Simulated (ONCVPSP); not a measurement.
**Pseudopotential generation for aluminium: ONCV, LDA (Perdew-Zunger), scalar-relativistic.**

ONCVPSP 4.0.1 input, shortened (lines: element, Z, core and valence counts, functional; n l f; lmax; l rc ep ncon nbas qcut; lloc lpopt rc5 dvloc0; l nproj debl; icmod fcfact rcfact), LDA (Perdew-Zunger), scalar-relativistic:

```
  Al 13.00    3    2        3      upf
    1    0    2.00
    2    0    2.00
    2    1    6.00
    3    0    2.00
    3    1    1.00
    2
    0    2.20    0.00    3    7    3.20
    1    2.20    0.00    3    6    3.00
    2    2.20    0.21    3    7    4.70
    4    5    2.00    3.00
    0    2    2.80
    1    3    1.20
    2    2    1.90
    0    0.00    0.00
```

All-electron outer shells of the reference configuration (LDA (Perdew-Zunger), scalar-relativistic, ld1.x):

| shell | level (eV) | outermost node (bohr) | outermost maximum (bohr) |
| --- | --- | --- | --- |
| 2s | -107.50 | 0.17 | 0.50 |
| 2p | -69.71 | – | 0.43 |
| 3s | -7.84 | 0.80 | 2.06 |
| 3p | -2.79 | 0.82 | 2.64 |

Question: Does the generator finish with these settings?

Answer: Yes, a potential is produced and its reference levels are reproduced.

Question: Estimate the cutoffs (Ha) at which the residual kinetic energy of the hardest occupied pseudo-wave falls to 1 and 0.1 mHa per electron.

Answer: 4.4 Ha and 15 Ha. The cutoffs count occupied waves only; projector 2 of the s channel, the hardest unoccupied one, needs 34 Ha at the loose tolerance.

Question: What does a ghost test show?

Answer: No bound ghost flagged; GHOST(+) flagged for p at 502.3 eV.

Question: Which valence shell sets the plane-wave cutoff?

Answer: 3s: 4 Ha for 1 mHa per electron, against 2 Ha for 3p.

Question: Tests: 3s2 3p0; 3s1 3p0; 3s2 3p0.5; 3s1 3p1. Which has the largest error in its energy relative to the reference configuration, and how large is it?

Answer: 3s1 3p0, with +77 meV (all-electron minus pseudo) on +25.22 eV.

The ONCVPSP run behind this took 4.4 s of wall time on one thread (processor not recorded).
